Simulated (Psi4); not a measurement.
Ru, septet (another spin typed on purpose, not shown lowest) (core potentials on Ru).

Psi4 was given this input:
```
memory 2 GB

molecule mol {
0 7
  Ru    0.000000    0.000000    0.000000
}

set basis def2-sv(p)
set reference uks

energy('b3lyp')
print_variables()
```

**Question.** What does this run give for the number of basis functions?

**Answer.** 
* **number of basis functions**: 24

This count is set by the element and the basis set, not by the spin state.
